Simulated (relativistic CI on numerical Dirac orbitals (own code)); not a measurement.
Calculated at this level of theory: Dirac-Coulomb-Breit CI, KLI orbitals optimised for each configuration, QED by a radiative potential, unscaled Slater integrals (own radial code, finite nucleus).

The strongest absorption lines from the ground level of an ion, among the configurations computed and to levels below about 732 eV (vacuum wavelength in Å, gf): 22.374 (0.17), 32.148 (1.3), 37.240 (0.093), 40.527 (1.4), 45.800 (2.5), 51.497 (11), 63.686 (0.58), 70.462 (0.00021).

Problem. Which ion is it?
A. Md²³⁺
B. Bh²⁹⁺
C. Bh²⁷⁺
D. Ds³²⁺

Solution. B. Bh²⁹⁺ has 78 electrons and the ground level 5s²5p⁶5d¹⁰ ¹S0; the strongest line goes to 5s²5p⁶5d⁹5f ¹P°1. The pattern of lines fixes the number of electrons, and along that sequence the line energies rise steadily with the charge (about as its square where n changes within one kind of shell, about linearly where n is kept but much faster in heavy ions where fine structure, which grows about as Z⁴, sets the gap, and irregularly where shells cross), which fixes Z. Configurations outside the model, such as inner-shell arrays, can give stronger lines. At this charge energies of transitions that change n are usually good to better than 1 %, and those within a shell (Δn = 0) to a few per cent.

LS names give the leading component of a level, which can be under half, so a name can repeat, a term be missing and a line seem to break the LS rules.

The calculation behind this needed 1.5 s on one thread of Arm Neoverse N1. The host was shared with other jobs.
